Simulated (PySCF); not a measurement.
Identify the unknown among the candidates.

All candidates are C7H12FNSi.

| technique | computed result |
| --- | --- |
| Dipole | 4.69 D [PBE0/pcSseg-1] |
| 13C NMR | chemical shifts (computed TMS as zero) by class: 125.2 (1 C), 96.9 (1 C), 43.1 (1 C), 38.2 (1 C), 23.8 (1 C), 8.7 (1 C), 8.1 (1 C) ppm [GIAO PBE0/pcSseg-1] |
| 1H NMR | chemical shifts (computed TMS as zero) by class: 4.26 (1 H), 4.18 (1 H), 2.48 (1 H), 2.21 (1 H), 2.04 (1 H), 1.87 (1 H), 1.73 (1 H), 1.33 (3 H), 1.00 (1 H), 0.79 (1 H) ppm [GIAO PBE0/pcSseg-1] |
| NMR, other nuclei | isotropic shieldings of nuclei other than C and H, by class: -28 (1 N), 329 (1 F), 392 (1 Si) ppm [GIAO PBE0/pcSseg-1] |
| Rotational structure | rotational constants A, B, C: 1.627, 0.879, 0.669 GHz [GFN2-xTB] |

The electronic properties come from PySCF, for the isolated species, density fitting. Levels stand in brackets. One conformer (not necessarily the lowest) at the GFN2-xTB geometry, without solvent, vibrations or thermal averaging. NMR values are class means; diastereotopic atoms form classes of their own.

Question: Which candidate is it?
A. `C[C@@]1(F)CC[SiH2][C@H](C#N)C1`
B. `CC[C@@H]1C[C@H](C#N)[C@@H](F)[SiH2]1`
C. `C[C@@H](F)[C@@H]1CC[Si@H]1CC#N`
D. `CC[C@@H]1C[C@@H](C#N)[C@H]1[SiH2]F`
E. `CC/C(=C\[SiH2]CF)CC#N`

Answer: A. It is `C[C@@]1(F)CC[SiH2][C@H](C#N)C1`. Numbering: `[CH3:1][C@@:2]1([F:3])[CH2:4][CH2:5][SiH2:6][C@H:7]([C:8]#[N:9])[CH2:10]1`. Its formula, C7H12FNSi, gives 3 degrees of unsaturation: 1 ring and 2 π bonds in the structure found. 7 carbons fall into 7 classes; from least to most shielded: nitrile carbon [C8] (125.2 ppm), sp3 C–F carbon [C2] (96.9 ppm), ring CH2 carbon [C10] (43.1 ppm), ring CH2 carbon [C4] (38.2 ppm), methyl carbon [C1] (23.8 ppm), ring sp3 carbon bound to silicon [C7] (8.7 ppm), ring sp3 carbon bound to silicon [C5] (8.1 ppm). Hydrogen classes from least to most shielded: 1 H on an SiH2 silicon, Si6 (4.26 ppm), 1 H on an SiH2 silicon, Si6 (4.18 ppm), 1 H on a ring CH2 carbon, C10 (2.48 ppm), 1 H on a ring CH2 carbon, C4 (2.21 ppm), 1 H on a ring CH2 carbon, C10 (2.04 ppm), 1 H on a ring CH2 carbon, C4 (1.87 ppm), 1 H on an sp3 carbon bound to silicon, C7 (1.73 ppm), 3 H on a methyl carbon, C1 (1.33 ppm), 1 H on an sp3 carbon bound to silicon, C5 (1.00 ppm), 1 H on an sp3 carbon bound to silicon, C5 (0.79 ppm). The other shieldings belong to: -28 ppm, nitrile nitrogen [N9]; 329 ppm, alkyl fluorine [F3]; 392 ppm, SiH2 silicon [Si6]. The optimised geometry has point group C1 and is an asymmetric top.

The others, at the same levels:
- `C[C@@H](F)[C@@H]1CC[Si@H]1CC#N` fails: its computed 13C shifts are 121.0 (1 C), 93.0 (1 C), 41.9 (1 C), 21.6 (1 C), 19.3 (1 C), 12.0 (1 C), 2.2 (1 C) ppm, 1H shifts are 5.26 (1 H), 5.07 (1 H), 2.44 (1 H), 2.20 (1 H), 2.01 (1 H), 1.76 (1 H), 1.68 (1 H), 1.34 (1 H), 1.29 (1 H), 1.28 (3 H) ppm and smallest rotational constant is 0.587 GHz (against 0.669 GHz).
- `CC[C@@H]1C[C@@H](C#N)[C@H]1[SiH2]F` fails: its computed 13C shifts are 127.3 (1 C), 39.9 (1 C), 36.7 (1 C), 34.4 (1 C), 29.4 (1 C), 15.3 (1 C), 12.9 (1 C) ppm, 1H shifts are 5.38 (1 H), 5.33 (1 H), 2.75 (1 H), 2.50 (1 H), 2.49 (1 H), 2.07 (1 H), 1.89 (1 H), 1.88 (1 H), 1.17 (1 H), 0.94 (3 H) ppm and rotational constant A is 1.210 GHz (against 1.627 GHz).
- `CC/C(=C\[SiH2]CF)CC#N` fails: its computed 13C shifts are 166.8 (1 C), 123.9 (1 C), 121.4 (1 C), 77.8 (1 C), 33.2 (1 C), 28.4 (1 C), 15.7 (1 C) ppm, 1H shifts are 5.34 (1 H), 5.10 (2 H), 4.65 (2 H), 3.02 (2 H), 2.42 (2 H), 1.15 (3 H) ppm and rotational constant A is 1.963 GHz (against 1.627 GHz).
- `CC[C@@H]1C[C@H](C#N)[C@@H](F)[SiH2]1` fails: its computed 13C shifts are 127.0 (1 C), 96.4 (1 C), 38.6 (1 C), 38.0 (1 C), 30.1 (1 C), 28.9 (1 C), 17.2 (1 C) ppm, 1H shifts are 5.44 (1 H), 4.38 (1 H), 4.07 (1 H), 2.74 (1 H), 2.58 (1 H), 1.77 (1 H), 1.32 (1 H), 1.18 (1 H), 1.14 (1 H), 1.09 (3 H) ppm and rotational constant A is 1.557 GHz (against 1.627 GHz).

Each candidate is one conformer, not necessarily the lowest. Dipoles, sizes and rotational constants follow the conformer. The torsions of the flexible species, by atom-mapped SMILES:
- `[CH3:1][C@@H:2]([F:3])[C@@H:4]1[CH2:5][CH2:6][Si@H:7]1[CH2:8][C:9]#[N:10]`: C1–C2–C4–C5 -62°, C6–Si7–C8–C9 159°
- `[CH3:1][CH2:2][C@@H:3]1[CH2:4][C@@H:5]([C:6]#[N:7])[C@H:8]1[SiH2:9][F:10]`: C1–C2–C3–C4 -71°, C5–C8–Si9–F10 -175°
- `[CH3:1][CH2:2]/[C:3](=[CH:4]\[SiH2:5][CH2:6][F:7])[CH2:8][C:9]#[N:10]`: C1–C2–C3–C4 97°, C3–C4–Si5–C6 -174°, C4–Si5–C6–F7 -178°, C2–C3–C8–C9 -69°

The conformers of `C[C@@]1(F)CC[SiH2][C@H](C#N)C1` and `CC[C@@H]1C[C@H](C#N)[C@@H](F)[SiH2]1` aren't listed.

Time and hardware: 5 timed runs behind this (PBE0/pcSseg-1 NMR shielding; inputs of 22 atoms) took 56 s to 2.1 min of wall time each (median 60 s), on one thread of Arm Neoverse N1 or Arm Neoverse V2 (where recorded). Some hosts were shared with other jobs.
